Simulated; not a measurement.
A geometry optimisation was started from the structure below. C3H10Si (intended: SMILES CC[SiH2]C), positions of C2 and Si3 exchanged.

```xyz
14

C      1.5693     0.5386    -0.6602
C     -0.5361    -0.8648     0.5662
Si     0.9766     0.2337     0.7094
C     -1.8995     0.0289    -0.3449
H      2.4772     1.1660    -0.5385
H      0.8385     1.0949    -1.2844
H      1.8559    -0.4024    -1.1765
H      1.7346    -0.2853     1.3328
H      0.6882     1.1811     1.2114
H     -0.1860    -2.0969    -0.1557
H     -1.0074    -1.2094     1.9154
H     -2.1311     0.9798     0.1774
H     -2.8059    -0.6100    -0.3693
H     -1.5744     0.2456    -1.3829
```
Charge 0, spin multiplicity 1.

Problem. Describe the outcome of relaxing it with PBE/def2-TZVP, restricted.

Solution. After 11 energy evaluations the energy has fallen by 232.4 kcal/mol and it is the intended molecule with like atoms exchanged. Against the start: Newly counted as bonds: C2–C4 (1.87 → 1.54 Å), C2–H10 (1.47 → 1.10 Å), C2–H11 (1.47 → 1.10 Å). The end point (C1): minimum.

Final geometry:
```xyz
14

C      1.6774     0.5976    -0.8701
C     -0.7234    -0.8386     0.5541
Si     0.8613     0.1714     0.7753
C     -1.8279    -0.1240    -0.2380
H      2.5978     1.1770    -0.7082
H      1.0102     1.1990    -1.5044
H      1.9457    -0.3134    -1.4252
H      1.8269    -0.6048     1.6226
H      0.5352     1.4410     1.5084
H     -0.4578    -1.7923     0.0667
H     -1.0892    -1.1086     1.5590
H     -2.1206     0.8213     0.2438
H     -2.7332    -0.7441    -0.3227
H     -1.5026     0.1182    -1.2610
```

Bonds are judged by distance (1.2 times the sum of covalent radii, 1.32 for bridging hydrogen, 1.5 where pieces are held stiffly; atoms across a flat four-ring of two O, N, S or halogen bridges, and doubly bridged s-block atoms, are not joined).
